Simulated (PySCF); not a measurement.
Mapped SMILES: `[CH3:1][AlH-:2]([CH3:3])[AsH3+:4]`. Hydrogens are named by the atom that carries them.

Geometry: PBE0-D3(BJ)/def2-SVP; GIAO absolute shieldings from PySCF 2.14, gas phase, non-relativistic, averaged over equivalent atoms.

At CAM-B3LYP/pcSseg-1 (149 basis functions, 18 s wall time on 1 thread of an Arm Neoverse V2, shared host):
```json
{"atoms": "C1/C3", "σ (ppm)": "194.1"}
{"atoms": "Al2", "σ (ppm)": "384.6"}
{"atoms": "As4", "σ (ppm)": "1769.1"}
{"atoms": "H(Al2)", "σ (ppm)": "27.01"}
{"atoms": "H(As4)", "σ (ppm)": "28.03"}
{"atoms": "H(C1)/H(C3)", "σ (ppm)": "31.90"}
```

Task: Predict the values at LDA/pcSseg-1 on the same geometry.

Result: 
```csv
atoms,σ at LDA/pcSseg-1,change
C1/C3,192.9,-1.2
Al2,353.3,-31.3
As4,1764.2,-4.9
H(Al2),25.89,-1.12
H(As4),27.35,-0.68
H(C1)/H(C3),31.33,-0.57
```

The largest change is at Al2 (aluminium bonded to 2 C, As, H). Cost: 149 basis functions, 26 s wall time on 1 thread of an Arm Neoverse N1, shared host.

Relativistic effects, spin–orbit coupling among them, are left out; they matter for As and for the light atoms bonded to it.
